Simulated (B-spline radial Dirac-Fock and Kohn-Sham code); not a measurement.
In the model described below, an M4 (3d3/2) vacancy in neutral actinium, configuration [Rn] 6d2 7s1 (not the ground configuration), lives for 0.19 fs, which corresponds to a natural width of 3.40 eV. Out of 1000 such holes, about 42 decay by emitting a photon, 63 by a Coster-Kronig transition that moves the hole within the M shell, and the rest by ordinary Auger emission. The strongest X-ray line is Mβ (M4-N6) at 3055.0 eV, with 95 % of the radiative rate. The strongest electron group is M4-N6N7 near 2706 eV, with 20 % of the non-radiative rate. The Coster-Kronig yields by final subshell (the deeper hole where both stay in the shell) are M5 0.063.

Input file task.json (cfg lists n, l and occupation; rrms is the nuclear radius in fm):

```json
{"items": [{
  "Z": 89,
  "q": 0,
  "cfg": [[1, 0, 2], [2, 0, 2], [2, 1, 6], [3, 0, 2], [3, 1, 6], [3, 2, 10], [4, 0, 2], [4, 1, 6], [4, 2, 10], [4, 3, 14], [5, 0, 2], [5, 1, 6], [5, 2, 10], [6, 0, 2], [6, 1, 6], [6, 2, 2], [7, 0, 1]],
  "A": 227,
  "rrms": 5.6697,
  "do": ["binding", "quiet", "decay"],
  "holes": ["K", "L1", "L2", "L3", "M1", "M2", "M3", "M4", "M5", "N1", "N2", "N3", "N4", "N5", "N6", "N7"]
}]}
```

Command: `python xray_run.py task.json out`

Method: independent-particle rates on relativistic LDA orbitals of the hole state (multipoles up to L = 3, Coulomb Auger matrix elements, transition energies from Dirac-Fock). Computed with a B-spline atomic structure program.
